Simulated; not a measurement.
Harmonic frequencies (cm⁻¹) at PBE0-D4/def2-TZVP from the program: 134, 168, 186, 213, 284, 297, 327, 385, 547, 633, 646, 776, 835, 904, 928, 937, 1021, 1172, 1308, 2204, 2253, 2266, 2451, 3811.

Each molecule was computed in one conformer, which needn't be the lowest.

Q: Which molecule is it?
A. `CBC[SeH]`
B. `OC(F)([SiH3])[SeH]`
C. `B[SiH2]OBF`
D. `F[SiH2]OC[SeH]`

A: B.

Wall times of runs on species here: PBE0-D4/def2-TZVP vibrational analysis (4 runs), 1.8 to 2.7 min each. They ran on 4 threads of various AMD EPYC, Arm Neoverse and Intel Xeon processors (where recorded). Some shared hosts; development build.
